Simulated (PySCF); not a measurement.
How methods differ on the excitation energy of Po⁺

Po⁺ [Xe] 4f14 5d10 6s2 6p3 (4S) → Po⁺ [Xe] 4f14 5d10 6s2 6p2 6d1 (high-spin determinant), as a difference of total energies. All numbers are calculated (PySCF 2.14, scalar relativity through the core potential, in aug-cc-pVTZ-PP with one added diffuse shell each of d, f type with ECP60MDF (6s5p5d3f, 67 functions)). Correlated levels: valence: 5s2 5p6 5d10 frozen. The calculations carry no spin-orbit coupling.

| method | excitation energy (cm⁻¹) |
| --- | --- |
| UHF | 86359 |
| MP2 (valence) | 85980 |
| SCS-MP2 (valence) | 85976 |
| CCSD (valence) | 83520 |
| CCSD(T) (valence) | 82309 |

Spin-orbit coupling is strong in these open shells (close to jj coupling). The scalar numbers leave it out and a first-order estimate fails, so it can dominate the gap to the real levels.

The promoted electron is Rydberg-like, and one or two diffuse shells describe it only roughly, which tends to raise the upper state.

The coupled-cluster amplitudes are large for the upper state (T1 above 0.03 or a double amplitude above 0.15), so a single reference is strained.

One determinant can mix LS terms or lose the atom's symmetry, so its energy needn't be that of a pure term.
